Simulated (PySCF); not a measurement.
Does the structure fit the spectrum?

A compound C8H12 gives the data below (simulated from a calculation) and was assigned the structure `CC1=CC=C[C@@H](C)C1`.

¹³C{¹H} NMR (computed): δ 154.4 (CH), 134.8 (CH), 134.3 (CH), 119.1 (CH2), 45.4 (CH), 36.5 (CH2), 32.9 (CH2), 29.7 (CH2).

¹H NMR (400 MHz, computed): δ 6.06 (m, 1H), 6.05 (m, 1H), 6.04 (m, 1H), 5.39 (m, 1H), 5.20 (m, 1H), 2.28 (m, 1H), 2.16 (m, 1H), 2.10 (m, 1H), 2.01 (m, 1H), 1.97 (m, 1H), 1.65 (m, 1H), 1.33 (m, 1H).

Calculated, not measured (PySCF 2.14): GIAO PBE0/pcSseg-1 shieldings, geometry from GFN2-xTB. Non-relativistic Hamiltonian, in vacuum, single conformer.

Chemical shifts δ = σref − σ; ¹H and ¹³C against TMS, all at this level.

Question: Compare with the shifts computed for the proposed structure, pairing carbons in order of shift.

Answer: Mapped SMILES: `[CH3:1][C:2]1=[CH:3][CH:4]=[CH:5][C@@H:6]([CH3:7])[CH2:8]1`; H(Xn) means a hydrogen on atom n.

```csv
atom,computed for proposal,given list,difference
C2,141.5,154.4,-12.9
C5,136.4,134.8,+1.6
C4,130.5,134.3,-3.8
C3,125.3,119.1,+6.2
C8,38.2,45.4,-7.2
C6,31.4,36.5,-5.1
C1,27.5,32.9,-5.4
C7,19.1,29.7,-10.6
```

The rms difference is 7.4 ppm and the largest -12.9 ppm at C2 (fully substituted alkene carbon). The carbon types in order of shift don't match either: C, CH, CH, CH, CH2, CH, CH3, CH3 for the proposal against CH, CH, CH, CH2, CH, CH2, CH2, CH2 in the data. The proposal doesn't fit.

Question: Which isomer fits?

Answer: SMILES C=C[C@@H]1CC=CCC1.

Carbon types of the structure: 4 × CH, 4 × CH2, which accounts for all hydrogens. δC 154.4, 134.8, 134.3: alkene CH; as expected for a trigonal carbon in a double bond. δC 119.1: terminal =CH2 carbon; an sp2 carbon of a C=C bond. δC 45.4: allylic sp3 CH; saturated and bonded to C and H only. δC 36.5, 29.7: allylic sp3 CH2; saturated and bonded to C and H only.

Other isomers checked: CC1=C(C)CC=CC1 (rms 10.7 ppm); C1=C\CC/C=C\CC/1 (rms 11.2 ppm).

This is the structure that produced the data.

Shifts are as computed. Against solution values, carbons near 30 ppm lie about +3 ppm off and those near 130 ppm about +5 ppm. Of 1211 compounds with measured shifts, 218 miss one by over three times the rms of a fit or turn the order of signals round; such compounds aren't used in these exercises. No couplings were computed; multiplicities are counted from neighbouring protons, with m where these are inequivalent, close in shift, in a saturated or five-membered ring or joined by F or P, and br s for small geminal =CH2 splittings.

Time and hardware: 4 timed runs behind this (PBE0/pcSseg-1 NMR shielding; inputs of 20 atoms) took 32 to 41 s of wall time each, on one thread of Arm Neoverse V1 (where recorded). Some hosts were shared with other jobs, which can slow a run.
